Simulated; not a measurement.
Isoelectronic series with 27 electrons, all held in the configuration [Ar] 3d9, which need not be the ground one along the series. All-electron calculation, scalar-relativistic Kohn-Sham, r2SCAN, spin-polarised, spherical densities, finite nucleus; open shells are filled with parallel spins first (spin-orbit coupling, left out, can overturn this in heavy ions); meta-GGA in the generalised Kohn-Sham scheme; Fermi nuclear charge, rms radius of each element as measured or else 0.836 A^(1/3) + 0.57 fm. Program: a radial shooting solver on a logarithmic mesh with Libxc functionals. Total energies (hartree) and mean radii <r> (bohr) (* marks an orbital that is empty in some or all of the ions):

ion,E (hartree),4s down*,4s up*,3d down,3d up,3p down
Db78+,-33054.4084,0.2300,0.2299,0.1127,0.1127,0.1238
Sg79+,-33836.6462,0.2266,0.2264,0.1114,0.1114,0.1223
Bh80+,-34633.1728,0.2232,0.2231,0.1101,0.1101,0.1208
Hs81+,-35444.6201,0.2199,0.2197,0.1089,0.1088,0.1193
Mt82+,-36269.8617,0.2166,0.2165,0.1076,0.1076,0.1178
Ds83+,-37110.8392,0.2134,0.2133,0.1064,0.1064,0.1164
Rg84+,-37968.4224,0.2102,0.2101,0.1053,0.1052,0.1150
Cn85+,-38841.7898,0.2071,0.2070,0.1041,0.1040,0.1136
Fl87+,-40639.4004,0.2010,0.2009,0.1018,0.1018,0.1109
Mc88+,-41565.1909,0.1980,0.1979,0.1007,0.1007,0.1096
Lv89+,-42508.5844,0.1951,0.1950,0.09967,0.09963,0.1084
Ts90+,-43471.4331,0.1922,0.1921,0.09862,0.09857,0.1071
Og91+,-44453.8631,0.1893,0.1892,0.09758,0.09754,0.1059

Cost: 13 timed runs behind this took 0.13 to 0.14 s of wall time each (median 0.14 s), on one thread (processor not recorded).
